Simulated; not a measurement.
Results at the PBE0-D4/def2-TZVP geometry: HOMO–LUMO gap (PBE/def2-TZVPP) 5.28 eV; HOMO–LUMO gap (ωB97M-V/def2-TZVPP) 12.09 eV; size of the dipole moment (B3LYP/def2-TZVPP) 3.60 D.

Each molecule was computed in one conformer, which needn't be the lowest.

Which molecule gave them?
A. `[NH]=[Ta]([OH])([OH])[Cl]`
B. `C[O][Ta]([OH])([OH])([F])[F]`
C. `[O]=[Ta]([OH])([F])[Cl]`
D. `[NH]=[Ta]([NH2])([OH])[F]`

C. The others give `[NH]=[Ta]([NH2])([OH])[F]`: 5.29, 11.23, 2.36; `[NH]=[Ta]([OH])([OH])[Cl]`: 5.10, 11.35, 2.90; `C[O][Ta]([OH])([OH])([F])[F]`: 5.56, 12.54, 2.27.

B3LYP here is the variant with VWN-RPA as its local correlation; programs differ in this.

Wall-clock times of runs on species here: PBE0-D4/def2-TZVP vibrational analysis (3 runs), 53 s to 3.2 min each. They ran on 4 threads of Arm Neoverse N1 or Intel Xeon Platinum 8488C (where recorded). Some shared hosts; development build.
